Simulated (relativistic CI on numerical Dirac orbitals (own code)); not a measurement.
# Radial parameters of Pu⁸²⁺

Calculated at this level of theory: Dirac-Coulomb-Breit CI, KLI orbitals optimised for each configuration, model QED, unscaled Slater integrals (own radial code, finite nucleus).

Slater integrals F^k, G^k are unscaled and averaged over j, outside the closed core [Ne]; ζ comes from projecting the Hamiltonian with its Breit term on Σ l·s of the shell.

- 3s 3p: G^1(3s,3p) = 930310, ζ(3p) = 6.405e+06 cm⁻¹; <r>(3s) = 0.1323, <r^2>(3s) = 0.02013, <r>(3p) = 0.1328, <r^2>(3p) = 0.02058 (bohr units).
- 3p2: F^2(3p,3p) = 720110, ζ(3p) = 6.4057e+06 cm⁻¹; <r>(3p) = 0.1329, <r^2>(3p) = 0.0206 (bohr units).
- 3s 3d: G^2(3s,3d) = 610100, ζ(3d) = 806580 cm⁻¹; <r>(3s) = 0.1323, <r^2>(3s) = 0.02013, <r>(3d) = 0.1194, <r^2>(3d) = 0.01642 (bohr units).

Averages of the first 10 configurations, taken without configuration mixing, which lowers the lowest level and can move excited configurations by several eV; other configurations of the list can lie among them:

```csv
Configuration,Parity,States,Average energy above the lowest level (eV)
3s2,even,1,4.5
3s 3p,odd,12,1023.1
3p2,even,15,2074.2
3s 3d,even,20,1846.4
3d2,even,45,3705.0
3p 3d,odd,60,2883.4
3p 4s,odd,12,6889.1
3d 4s,even,20,7696.0
3s 4s,even,4,5847.1
3s 4p,odd,12,6274.2
```

Run time: the calculation behind this needed 0.47 s (wall time) on one thread (processor not recorded).
